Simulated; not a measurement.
A short molecular-dynamics run on Cu(IMe)(CN) (C₆H₈CuN₃).

```yaml
crystal:
  periodic: [false, false, false]
  atoms:
    - {symbol: Cu, position_ang: [-0.052652, 0.089169, -2.096543]}
    - {symbol: C, position_ang: [-0.005532, 0.011572, -0.203445]}
    - {symbol: N, position_ang: [-0.861101, -0.655185, 0.632736]}
    - {symbol: C, position_ang: [-1.991306, -1.440810, 0.161804]}
    - {symbol: C, position_ang: [-0.507247, -0.483737, 1.961927]}
    - {symbol: C, position_ang: [0.606681, 0.317037, 1.968577]}
    - {symbol: N, position_ang: [0.892835, 0.604745, 0.643152]}
    - {symbol: C, position_ang: [1.999632, 1.430649, 0.185801]}
    - {symbol: H, position_ang: [-1.882663, -2.502175, 0.461035]}
    - {symbol: H, position_ang: [-2.941853, -1.041343, 0.567484]}
    - {symbol: H, position_ang: [-2.010584, -1.374697, -0.942477]}
    - {symbol: H, position_ang: [-1.065993, -0.936991, 2.786449]}
    - {symbol: H, position_ang: [1.207556, 0.697836, 2.800092]}
    - {symbol: H, position_ang: [1.961711, 1.462573, -0.919486]}
    - {symbol: H, position_ang: [1.909858, 2.461144, 0.583108]}
    - {symbol: H, position_ang: [2.968668, 0.998297, 0.504776]}
    - {symbol: C, position_ang: [-0.099194, 0.159905, -3.958456]}
    - {symbol: N, position_ang: [-0.128815, 0.202000, -5.136524]}
basis:
  gaussian: {orbitals: def2-SVP}
hamiltonian: {xc: {name: r2SCAN}}
md: {timestep: 0.5 fs, n_steps: 25, ensemble: nve, temperature: 700, initial_velocities: maxwell_boltzmann, seed: 349}
scf: {omitted_lower_state_checks: [starts]}
```

```sh
$ dft run in.yaml --threads 2 --pin off --events-out ev --progress --plain --max-ram 32768MiB --backend cuda --devices 0, --max-vram 18GiB
```

| step | time (fs) | potential energy (eV) | kinetic (eV) | T (K) | conserved (eV) |
| --- | --- | --- | --- | --- | --- |
| 0 | 0.0 | -55442.6169 | 1.4477 | 700 | -55441.1692 |
| 1 | 0.5 | -55442.6025 | 1.4334 | 693 | -55441.1691 |
| 2 | 1.0 | -55442.5465 | 1.3782 | 666 | -55441.1683 |
| 3 | 1.5 | -55442.4611 | 1.2940 | 626 | -55441.1671 |
| 4 | 2.0 | -55442.3652 | 1.1994 | 580 | -55441.1658 |
| 5 | 2.5 | -55442.2786 | 1.1135 | 538 | -55441.1651 |
| 6 | 3.0 | -55442.2133 | 1.0482 | 507 | -55441.1651 |
| 7 | 3.5 | -55442.1696 | 1.0039 | 485 | -55441.1657 |
| 8 | 4.0 | -55442.1378 | 0.9712 | 470 | -55441.1665 |
| 9 | 4.5 | -55442.1048 | 0.9377 | 453 | -55441.1671 |
| 10 | 5.0 | -55442.0613 | 0.8941 | 432 | -55441.1672 |
| 11 | 5.5 | -55442.0054 | 0.8386 | 405 | -55441.1668 |
| 12 | 6.0 | -55441.9429 | 0.7768 | 376 | -55441.1661 |
| 13 | 6.5 | -55441.8845 | 0.7192 | 348 | -55441.1654 |
| 14 | 7.0 | -55441.8420 | 0.6773 | 327 | -55441.1648 |
| 15 | 7.5 | -55441.8247 | 0.6601 | 319 | -55441.1645 |
| 16 | 8.0 | -55441.8361 | 0.6714 | 325 | -55441.1647 |
| 17 | 8.5 | -55441.8734 | 0.7081 | 342 | -55441.1653 |
| 18 | 9.0 | -55441.9274 | 0.7612 | 368 | -55441.1662 |
| 19 | 9.5 | -55441.9846 | 0.8175 | 395 | -55441.1671 |
| 20 | 10.0 | -55442.0304 | 0.8626 | 417 | -55441.1679 |
| 21 | 10.5 | -55442.0528 | 0.8845 | 428 | -55441.1683 |
| 22 | 11.0 | -55442.0451 | 0.8769 | 424 | -55441.1682 |
| 23 | 11.5 | -55442.0092 | 0.8416 | 407 | -55441.1676 |
| 24 | 12.0 | -55441.9552 | 0.7886 | 381 | -55441.1666 |
| 25 | 12.5 | -55441.8986 | 0.7330 | 354 | -55441.1656 |

Velocities are drawn at the set temperature; a run this short doesn't reach equilibrium.

Frames (Å, forces in eV/Å):

```xyz
18
time=0.0 fs
Cu   -0.053    0.089   -2.097    0.001   -0.002    0.038
C    -0.006    0.012   -0.203    0.004   -0.009    0.162
N    -0.861   -0.655    0.633    0.180    0.126    0.018
C    -1.991   -1.441    0.162   -0.116   -0.081   -0.060
C    -0.507   -0.484    1.962    0.113    0.085   -0.021
C     0.607    0.317    1.969   -0.114   -0.082   -0.022
N     0.893    0.605    0.643   -0.179   -0.127    0.016
C     2.000    1.431    0.186    0.114    0.086   -0.059
H    -1.883   -2.502    0.461   -0.010    0.249   -0.063
H    -2.942   -1.041    0.567    0.228   -0.079   -0.088
H    -2.011   -1.375   -0.942    0.016   -0.007    0.252
H    -1.066   -0.937    2.786    0.116    0.095   -0.183
H     1.208    0.698    2.800   -0.125   -0.079   -0.184
H     1.962    1.463   -0.919   -0.003   -0.016    0.252
H     1.910    2.461    0.583    0.006   -0.242   -0.086
H     2.969    0.998    0.505   -0.232    0.086   -0.069
C    -0.099    0.160   -3.958   -0.021    0.028   -0.809
N    -0.129    0.202   -5.137    0.023   -0.031    0.906
18
time=1.0 fs
Cu   -0.054    0.089   -2.096   -0.049   -0.004    0.123
C    -0.020    0.016   -0.196    0.317    0.041   -0.232
N    -0.864   -0.643    0.647   -0.366   -0.385   -0.671
C    -1.982   -1.439    0.151    0.238   -0.743    1.050
C    -0.512   -0.495    1.961    1.307    1.206   -0.357
C     0.605    0.323    1.968    0.019   -0.262    0.144
N     0.897    0.593    0.631   -0.158    0.164    0.642
C     2.002    1.432    0.176    0.444   -0.636   -0.121
H    -1.884   -2.513    0.437    0.134    0.484    0.036
H    -2.931   -1.075    0.556   -0.169    0.192   -0.046
H    -1.971   -1.406   -0.922   -0.070    0.261   -0.871
H    -1.068   -0.915    2.765   -0.479   -0.420    0.708
H     1.223    0.707    2.806   -0.442   -0.274   -0.582
H     1.963    1.461   -0.930    0.049   -0.020    0.280
H     1.925    2.445    0.572   -0.195    0.303    0.102
H     2.987    1.014    0.512   -0.596    0.097   -0.266
C    -0.097    0.162   -3.955    0.008    0.006   -0.342
N    -0.124    0.202   -5.129    0.007   -0.011    0.405
18
time=2.0 fs
Cu   -0.056    0.089   -2.095   -0.101   -0.005    0.202
C    -0.035    0.020   -0.190    0.630    0.105   -0.616
N    -0.867   -0.632    0.660   -0.900   -0.873   -1.398
C    -1.972   -1.437    0.142    0.485   -1.153    1.900
C    -0.516   -0.506    1.960    2.287    2.098   -0.435
C     0.602    0.328    1.967    0.091   -0.484    0.136
N     0.902    0.582    0.620   -0.142    0.448    1.207
C     2.006    1.432    0.166    0.592   -1.209   -0.125
H    -1.884   -2.519    0.413    0.281    0.565    0.179
H    -2.922   -1.107    0.544   -0.522    0.422   -0.024
H    -1.931   -1.436   -0.910   -0.108    0.466   -1.758
H    -1.074   -0.897    2.750   -0.943   -0.782    1.391
H     1.235    0.714    2.806   -0.616   -0.379   -0.775
H     1.965    1.459   -0.938    0.091   -0.019    0.221
H     1.939    2.432    0.561   -0.371    0.773    0.263
H     2.999    1.031    0.518   -0.782    0.034   -0.400
C    -0.095    0.163   -3.952    0.036   -0.017    0.205
N    -0.120    0.202   -5.121   -0.008    0.010   -0.174
18
time=3.0 fs
Cu   -0.058    0.090   -2.094   -0.151   -0.005    0.280
C    -0.048    0.024   -0.183    0.938    0.180   -0.965
N    -0.870   -0.621    0.672   -1.375   -1.293   -2.120
C    -1.962   -1.437    0.134    0.533   -1.281    2.001
C    -0.518   -0.515    1.958    2.694    2.533    0.149
C     0.600    0.333    1.967    0.083   -0.746   -0.065
N     0.906    0.571    0.610   -0.146    0.708    1.678
C     2.009    1.431    0.156    0.515   -1.413   -0.014
H    -1.882   -2.521    0.391    0.416    0.480    0.347
H    -2.917   -1.136    0.532   -0.697    0.564   -0.064
H    -1.893   -1.460   -0.914   -0.140    0.615   -1.870
H    -1.089   -0.886    2.748   -0.952   -0.798    1.429
H     1.240    0.717    2.800   -0.616   -0.379   -0.733
H     1.968    1.456   -0.944    0.118   -0.014    0.090
H     1.949    2.425    0.553   -0.501    0.956    0.311
H     3.004    1.048    0.519   -0.759   -0.096   -0.450
C    -0.093    0.165   -3.948    0.061   -0.039    0.734
N    -0.115    0.202   -5.113   -0.020    0.029   -0.736
18
time=4.0 fs
Cu   -0.059    0.090   -2.094   -0.199   -0.004    0.357
C    -0.061    0.029   -0.178    1.229    0.256   -1.257
N    -0.875   -0.611    0.683   -1.742   -1.610   -2.767
C    -1.952   -1.437    0.127    0.370   -1.194    1.334
C    -0.518   -0.522    1.957    2.469    2.534    1.334
C     0.599    0.338    1.966   -0.011   -1.039   -0.439
N     0.911    0.561    0.601   -0.178    0.933    2.029
C     2.013    1.430    0.146    0.213   -1.168    0.210
H    -1.876   -2.517    0.373    0.525    0.265    0.509
H    -2.919   -1.158    0.520   -0.619    0.604   -0.180
H    -1.856   -1.479   -0.936   -0.224    0.738   -1.151
H    -1.113   -0.882    2.759   -0.464   -0.503    0.808
H     1.240    0.716    2.786   -0.443   -0.279   -0.470
H     1.972    1.454   -0.950    0.128   -0.007   -0.073
H     1.955    2.428    0.548   -0.572    0.761    0.206
H     3.002    1.064    0.516   -0.534   -0.275   -0.407
C    -0.091    0.167   -3.944    0.080   -0.056    1.134
N    -0.110    0.202   -5.105   -0.028    0.043   -1.180
18
time=5.0 fs
Cu   -0.061    0.090   -2.093   -0.242   -0.001    0.438
C    -0.074    0.034   -0.173    1.485    0.318   -1.468
N    -0.880   -0.602    0.692   -1.957   -1.798   -3.250
C    -1.941   -1.439    0.121    0.036   -0.977    0.379
C    -0.516   -0.527    1.956    1.892    2.322    2.583
C     0.597    0.341    1.965   -0.173   -1.341   -0.919
N     0.915    0.551    0.593   -0.242    1.118    2.250
C     2.017    1.427    0.136   -0.271   -0.606    0.461
H    -1.864   -2.511    0.359    0.595   -0.011    0.635
H    -2.927   -1.175    0.505   -0.321    0.559   -0.339
H    -1.821   -1.491   -0.968   -0.352    0.829   -0.084
H    -1.141   -0.883    2.777    0.230   -0.115   -0.044
H     1.236    0.713    2.768   -0.130   -0.100   -0.039
H     1.978    1.451   -0.956    0.120   -0.004   -0.210
H     1.955    2.438    0.545   -0.580    0.294   -0.007
H     2.995    1.077    0.509   -0.151   -0.471   -0.281
C    -0.088    0.169   -3.939    0.092   -0.066    1.317
N    -0.106    0.202   -5.098   -0.031    0.050   -1.419
18
time=6.0 fs
Cu   -0.063    0.090   -2.092   -0.277    0.005    0.521
C    -0.085    0.039   -0.170    1.687    0.347   -1.583
N    -0.887   -0.595    0.699   -1.984   -1.843   -3.489
C    -1.930   -1.441    0.116   -0.383   -0.729   -0.412
C    -0.512   -0.530    1.958    1.253    2.081    3.388
C     0.594    0.344    1.964   -0.322   -1.601   -1.374
N     0.919    0.542    0.587   -0.339    1.260    2.340
C     2.021    1.424    0.126   -0.828    0.023    0.633
H    -1.847   -2.505    0.351    0.614   -0.256    0.700
H    -2.938   -1.187    0.488    0.077    0.461   -0.486
H    -1.790   -1.495   -1.001   -0.476    0.857    0.841
H    -1.167   -0.886    2.796    0.829    0.192   -0.722
H     1.231    0.709    2.749    0.229    0.103    0.432
H     1.984    1.449   -0.963    0.096   -0.008   -0.270
H     1.950    2.451    0.542   -0.533   -0.235   -0.237
H     2.986    1.086    0.500    0.288   -0.640   -0.110
C    -0.086    0.170   -3.933    0.098   -0.069    1.232
N    -0.101    0.202   -5.093   -0.029    0.051   -1.406
18
time=7.0 fs
Cu   -0.065    0.090   -2.091   -0.303    0.015    0.606
C    -0.094    0.044   -0.167    1.818    0.328   -1.594
N    -0.895   -0.588    0.703   -1.801   -1.743   -3.450
C    -1.919   -1.443    0.111   -0.777   -0.559   -0.863
C    -0.508   -0.531    1.962    0.683    1.879    3.543
C     0.592    0.345    1.961   -0.314   -1.730   -1.612
N     0.923    0.534    0.582   -0.463    1.362    2.305
C     2.025    1.421    0.117   -1.285    0.491    0.691
H    -1.824   -2.502    0.350    0.573   -0.375    0.689
H    -2.948   -1.194    0.465    0.438    0.341   -0.570
H    -1.763   -1.491   -1.027   -0.558    0.806    1.412
H    -1.186   -0.887    2.807    1.193    0.361   -1.062
H     1.227    0.706    2.735    0.483    0.243    0.757
H     1.991    1.446   -0.974    0.060   -0.022   -0.225
H     1.939    2.461    0.536   -0.443   -0.651   -0.407
H     2.980    1.089    0.489    0.620   -0.726    0.041
C    -0.084    0.172   -3.927    0.098   -0.066    0.890
N    -0.097    0.202   -5.088   -0.024    0.045   -1.151
18
time=8.0 fs
Cu   -0.067    0.090   -2.090   -0.319    0.032    0.689
C    -0.102    0.049   -0.167    1.869    0.253   -1.503
N    -0.905   -0.583    0.705   -1.418   -1.508   -3.153
C    -1.910   -1.447    0.104   -1.054   -0.542   -0.965
C    -0.503   -0.531    1.970    0.225    1.728    3.055
C     0.590    0.345    1.957   -0.024   -1.656   -1.478
N     0.926    0.527    0.579   -0.607    1.428    2.157
C     2.027    1.418    0.108   -1.470    0.663    0.674
H    -1.796   -2.502    0.356    0.469   -0.316    0.595
H    -2.955   -1.199    0.438    0.666    0.220   -0.568
H    -1.741   -1.479   -1.039   -0.583    0.682    1.595
H    -1.193   -0.884    2.809    1.291    0.392   -1.048
H     1.229    0.705    2.727    0.499    0.249    0.779
H     1.999    1.443   -0.986    0.012   -0.049   -0.091
H     1.924    2.466    0.527   -0.327   -0.865   -0.481
H     2.980    1.084    0.479    0.693   -0.686    0.103
C    -0.081    0.173   -3.919    0.096   -0.060    0.358
N    -0.092    0.202   -5.084   -0.018    0.036   -0.718
18
time=9.0 fs
Cu   -0.068    0.090   -2.088   -0.322    0.054    0.766
C    -0.109    0.055   -0.167    1.842    0.124   -1.324
N    -0.915   -0.579    0.705   -0.876   -1.163   -2.667
C    -1.901   -1.450    0.097   -1.170   -0.677   -0.733
C    -0.498   -0.530    1.979   -0.076    1.639    2.023
C     0.587    0.343    1.952    0.538   -1.386   -0.987
N     0.929    0.520    0.577   -0.760    1.461    1.914
C     2.028    1.416    0.100   -1.329    0.497    0.633
H    -1.763   -2.505    0.367    0.305   -0.105    0.423
H    -2.954   -1.201    0.404    0.709    0.113   -0.477
H    -1.725   -1.461   -1.036   -0.542    0.500    1.393
H    -1.187   -0.877    2.801    1.110    0.286   -0.691
H     1.234    0.706    2.727    0.272    0.121    0.499
H     2.007    1.440   -1.000   -0.043   -0.085    0.083
H     1.906    2.462    0.513   -0.205   -0.841   -0.446
H     2.986    1.074    0.470    0.467   -0.511    0.058
C    -0.079    0.175   -3.911    0.092   -0.052   -0.264
N    -0.088    0.202   -5.081   -0.011    0.026   -0.203
18
time=10.0 fs
Cu   -0.070    0.090   -2.087   -0.316    0.081    0.830
C    -0.114    0.061   -0.168    1.748   -0.047   -1.079
N    -0.927   -0.576    0.703   -0.237   -0.738   -2.075
C    -1.892   -1.455    0.090   -1.128   -0.897   -0.174
C    -0.492   -0.527    1.991   -0.163    1.632    0.582
C     0.585    0.341    1.946    1.220   -1.010   -0.314
N     0.932    0.515    0.577   -0.906    1.468    1.598
C     2.028    1.414    0.093   -0.959    0.029    0.578
H    -1.727   -2.509    0.382    0.097    0.170    0.195
H    -2.948   -1.201    0.367    0.555    0.030   -0.306
H    -1.714   -1.437   -1.020   -0.425    0.286    0.803
H    -1.172   -0.868    2.787    0.648    0.048   -0.018
H     1.243    0.709    2.732   -0.070   -0.071    0.072
H     2.015    1.436   -1.012   -0.103   -0.126    0.241
H     1.886    2.450    0.495   -0.095   -0.581   -0.310
H     2.997    1.058    0.461    0.053   -0.246   -0.051
C    -0.076    0.176   -3.903    0.088   -0.046   -0.864
N    -0.083    0.202   -5.077   -0.007    0.017    0.290
18
time=11.0 fs
Cu   -0.072    0.091   -2.086   -0.303    0.109    0.877
C    -0.118    0.067   -0.170    1.605   -0.240   -0.791
N    -0.938   -0.573    0.700    0.429   -0.274   -1.451
C    -1.885   -1.460    0.082   -0.964   -1.116    0.652
C    -0.487   -0.523    2.002   -0.066    1.688   -1.046
C     0.584    0.337    1.939    1.842   -0.632    0.334
N     0.934    0.511    0.578   -1.031    1.455    1.230
C     2.028    1.412    0.086   -0.530   -0.637    0.504
H    -1.691   -2.511    0.399   -0.128    0.401   -0.056
H    -2.936   -1.202    0.326    0.227   -0.024   -0.077
H    -1.707   -1.412   -0.997   -0.232    0.075   -0.122
H    -1.150   -0.859    2.772   -0.012   -0.284    0.849
H     1.250    0.711    2.737   -0.370   -0.240   -0.317
H     2.021    1.431   -1.022   -0.164   -0.166    0.337
H     1.866    2.433    0.474   -0.010   -0.124   -0.097
H     3.008    1.041    0.452   -0.373    0.041   -0.155
C    -0.073    0.178   -3.896    0.084   -0.044   -1.345
N    -0.079    0.203   -5.074   -0.003    0.013    0.673
18
time=12.5 fs
Cu   -0.076    0.091   -2.083   -0.276    0.148    0.904
C    -0.121    0.075   -0.175    1.349   -0.523   -0.333
N    -0.954   -0.569    0.693    1.338    0.404   -0.572
C    -1.876   -1.469    0.072   -0.615   -1.267    1.798
C    -0.480   -0.514    2.018   -0.124    1.605   -2.934
C     0.585    0.331    1.931    2.428   -0.200    0.982
N     0.935    0.507    0.580   -1.150    1.416    0.619
C     2.026    1.408    0.076   -0.093   -1.603    0.413
H    -1.639   -2.507    0.423   -0.423    0.493   -0.381
H    -2.915   -1.203    0.265   -0.408   -0.068    0.294
H    -1.700   -1.372   -0.967    0.105   -0.182   -1.531
H    -1.119   -0.851    2.768   -0.745   -0.650    1.765
H     1.255    0.709    2.739   -0.540   -0.342   -0.586
H     2.028    1.420   -1.032   -0.249   -0.217    0.312
H     1.834    2.407    0.441    0.076    0.644    0.239
H     3.018    1.016    0.435   -0.750    0.378   -0.200
C    -0.069    0.180   -3.888    0.077   -0.050   -1.697
N    -0.072    0.203   -5.068    0.000    0.014    0.908
```

Run time 69 s (2 threads of AMD EPYC 7R13 on a shared host and a share (18 GiB) of an NVIDIA H100 80GB HBM3), peak host memory 0.9 GiB.
